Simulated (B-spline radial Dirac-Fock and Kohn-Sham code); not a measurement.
Md: input and output of one calculation

ΔSCF core binding energies without Breit or QED terms, calculated with an atomic code on a B-spline grid. Keys: rel is the Hamiltonian (dirac, or spin-free x2c and nr, where L3 and M5 stand for the whole 2p and 3d shells), method is hf or an exchange,correlation pair (spin-unpolarised, also for the hole states), nuc the nuclear model, radius_factor scales its radius, rmax is the box in bohr, h the logarithmic mesh step, order the B-spline order, points the quadrature points per cell, c_factor scales the speed of light, and damp, ndamp, maxit and tol steer the iteration. The run stops when the commutator error falls below 10·tol·max(1, Z/10), or the numerical noise floor, and the energy has settled to about 1e-8 Ha; the virial ratio is −V/T.

Input (task.json):

```json
{"items": [{"Z": 101, "q": 0, "cfg": [[1, 0, 2], [2, 0, 2], [2, 1, 6], [3, 0, 2], [3, 1, 6], [3, 2, 10], [4, 0, 2], [4, 1, 6], [4, 2, 10], [4, 3, 14], [5, 0, 2], [5, 1, 6], [5, 2, 10], [5, 3, 13], [6, 0, 2], [6, 1, 6], [7, 0, 2]], "A": 258, "rrms": 5.8921, "do": "settings", "holes": ["K", "L3", "M5"],
  "settings": [{"rel": "dirac", "method": "hf", "nuc": "fermi", "radius_factor": 1.0, "rmax": 45.0, "h": 0.3, "order": 8, "points": 3, "c_factor": 1.0, "maxit": 72, "damp": 0.5, "ndamp": 3, "tol": 1e-08}]}]}
```

Command: `python xray2_run.py task.json out`

Ground-state iterations:

```
iter   energy (Ha)        error
   1   -35789.13667431  5.25e+00
   2   -35765.49287506  6.59e-01
   3   -35787.95954731  4.90e-01
   4   -35792.73122295  8.71e-02
   5   -35792.91566031  3.84e-02
   6   -35792.93559581  1.66e-02
   7   -35792.94041869  3.63e-03
   8   -35792.94118240  1.88e-03
   9   -35792.94128575  2.12e-04
  10   -35792.94129013  3.48e-05
  11   -35792.94129023  8.05e-06
  12   -35792.94129024  8.77e-07
```

The ground state converged in 12 iterations, with total energy -35792.94129 Ha, virial ratio 1.77201 and highest orbital energy -5.62 eV. ΔSCF binding energies: K (1s) 146553.7 eV, L3 (2p3/2) 21439.4 eV, M5 (3d5/2) 4631.0 eV.

**Question.** One setting is unsound. Which, and why?

**Answer.** points is too small to integrate the splines. With the default settings (Dirac Hartree-Fock): The ground state converged in 12 iterations, with total energy -35792.95034 Ha, virial ratio 1.77201 and highest orbital energy -5.62 eV. ΔSCF binding energies: K (1s) 146553.6 eV, L3 (2p3/2) 21439.4 eV, M5 (3d5/2) 4631.0 eV.
